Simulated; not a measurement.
One change: `C=CO[SiH2][SiH3]` becomes `FCO[SiH2][SiH3]`.

PBE0-D4/def2-TZVP geometries, multiplicity 1. Each molecule was computed in one conformer, which needn't be the lowest.

| property | `C=CO[SiH2][SiH3]` |
| --- | --- |
| LUMO energy (PBE/def2-TZVPP) / eV | -1.29 |
| HOMO–LUMO gap (PBE/def2-TZVPP) / eV | 4.45 |
| LUMO energy (PBE0/def2-TZVPP) / eV | -0.42 |
| HOMO energy (B3LYP/def2-TZVPP) / eV | -6.68 |
| HOMO–LUMO gap (PBE0/def2-TZVPP) / eV | 6.47 |
| HOMO energy (ωB97M-V/def2-TZVPP) / eV | -9.09 |

(1) Give the same properties after the change, and the shifts. (Best estimate.)

## Answers

(1) The program gave:
```
                             property  `FCO[SiH2][SiH3]`  shift
    LUMO energy (PBE/def2-TZVPP) / eV              -1.27   0.02
  HOMO–LUMO gap (PBE/def2-TZVPP) / eV               5.55   1.10
   LUMO energy (PBE0/def2-TZVPP) / eV              -0.41   0.01
  HOMO energy (B3LYP/def2-TZVPP) / eV              -7.89  -1.21
 HOMO–LUMO gap (PBE0/def2-TZVPP) / eV               7.68   1.21
HOMO energy (ωB97M-V/def2-TZVPP) / eV             -10.18  -1.09
```

B3LYP here is the variant with VWN-RPA as its local correlation; programs differ in this.

Positive LUMOs are unbound, so they and the gaps depend on the basis.

Wall-clock times of runs on species here (12 to 13 atoms): PBE0-D4/def2-TZVPP single point (2 runs), 3.4 to 3.9 s each; B97M-V/def2-TZVPP single point, 13 s; PBE0-D4/def2-TZVP relaxation (2 runs), 45 to 73 s each; PBE0-D4/def2-TZVP vibrational analysis, 3.8 min. They ran on 4 threads of Arm Neoverse V1. The hosts were shared with other jobs. The program was a development build.
